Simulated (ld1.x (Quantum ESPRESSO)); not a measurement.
Pseudopotential generation for Lr: TM, Wu–Cohen, scalar-relativistic.

- Element: Lr
- Generator: ld1.x (Quantum ESPRESSO) 7.5
- Type: norm-conserving Troullier–Martins (Kleinman–Bylander form)
- Functional: Wu–Cohen
- Relativity: scalar-relativistic
- Frozen core: [Xe] 4f14 5d10
- Valence charge: 25
- Reference configuration: 5f14 6s2 6p6 6d0 7s1 7p0 (charge +2)
- Partial waves: 6s (bound): rc 1.65 bohr; 6p (bound): rc 2.35 bohr; 6d (bound, empty): rc 2.30 bohr; 5f (bound): rc 1.15 bohr
- Local potential: all-electron potential smoothed inside 1.75 bohr (lloc = -1)
- Core correction: Bessel-smoothed model core inside 0.90 bohr

Occupied shells without a wave of their own: 7s. They enter only through the test configuration that unscreens the potential, and ld1.x also counts them in the model core charge.

All-electron outer shells of the reference configuration (Wu–Cohen, scalar-relativistic, ld1.x):

```
shell  level (eV)  outermost node (bohr)  outermost maximum (bohr)
   5p     -335.83                   0.34                      0.58
   5d     -174.52                   0.36                      0.64
   6s      -87.69                   0.62                      1.07
   6p      -46.27                   0.72                      1.32
   5f      -28.26                   0.35                      0.76
   7s      -18.20                   1.39                      2.63
   6d      -15.52                   0.86                      1.92
   7p      -11.40                   1.79                      3.59
```

Calculated quality:

* Cutoffs needed: 200 Ry and 300 Ry (the cutoffs (Ry, on a coarse ladder) from which the occupation-weighted sum of valence levels, in a spherical-Bessel basis at the reference potential, stays within 10 and 1 mRy of its value at 400 Ry)
* Ghost test: no extra level below or beside the all-electron valence levels (s, p, d, f tested) (spherical-Bessel basis up to 400 Ry, 20 bohr box)
* Largest excitation error: -396 meV (all-electron minus pseudo) for 5f14 6s2 6p6 6d0 7s2 7p1, out of 7 test configurations

ld1.x takes every shell without a wave as core, so the model core holds the 7s electrons as well and exchange and correlation see them twice. This cancels in the reference configuration, but the file is broken for other ones, and its errors say nothing about a proper core correction.

Generation and tests took about 2.5 s on one core of a shared server CPU.
